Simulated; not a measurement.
All-electron atom: the chromium ion Cr2+ in [Ne] 3s2 3p5.5 3d4 4p0.5 (fractional occupations, a model configuration). Method: Dirac Kohn-Sham, AM05, spin-unpolarised, spherical densities, point nucleus; open shells fill j = l - 1/2 first; computed with a radial shooting solver on a logarithmic mesh with Libxc functionals.

Unscreened Slater integrals over Kohn-Sham orbitals (cm^-1). Large and small components are both included. Empty in this configuration: 3d5/2.

| integral | value |
|---|---|
| F0(4p1/2,4p1/2) | 63975 |
| F0(4p1/2,3d3/2) | 81279 |
| G1(4p1/2,3d3/2) | 8930.1 |
| F0(4p1/2,3p3/2) | 82924 |
| G2(4p1/2,3p3/2) | 4972.2 |
| F0(4p1/2,3p1/2) | 82993 |
| G0(4p1/2,3p1/2) | 4303.4 |
| F0(4p1/2,3d5/2) | 81251 |
| G3(4p1/2,3d5/2) | 7592.8 |
| F0(3d3/2,3d3/2) | 174490 |
| F2(3d3/2,3d3/2) | 80738 |
| F0(3d3/2,3p3/2) | 189500 |
| F2(3d3/2,3p3/2) | 89541 |
| G1(3d3/2,3p3/2) | 111290 |
| G3(3d3/2,3p3/2) | 67277 |
| F0(3d3/2,3p1/2) | 190250 |
| G1(3d3/2,3p1/2) | 111760 |
| F0(3d3/2,3d5/2) | 174220 |
| F2(3d3/2,3d5/2) | 80620 |
| G2(3d3/2,3d5/2) | 80572 |
| G4(3d3/2,3d5/2) | 50130 |
| F0(3p3/2,3p3/2) | 208720 |
| F2(3p3/2,3p3/2) | 104540 |
| F0(3p3/2,3p1/2) | 209650 |
| G2(3p3/2,3p1/2) | 104930 |
| F0(3p3/2,3d5/2) | 189180 |
| F2(3p3/2,3d5/2) | 89382 |
| G1(3p3/2,3d5/2) | 111130 |
| G3(3p3/2,3d5/2) | 67173 |
| F0(3p1/2,3p1/2) | 210580 |
| F0(3p1/2,3d5/2) | 189930 |
| G3(3p1/2,3d5/2) | 67366 |
| F0(3d5/2,3d5/2) | 173950 |
| F2(3d5/2,3d5/2) | 80502 |
| F4(3d5/2,3d5/2) | 50086 |

The calculation behind this took 0.16 s of wall time on one thread of Arm Neoverse N1. The host was shared with other jobs, which can slow a run.
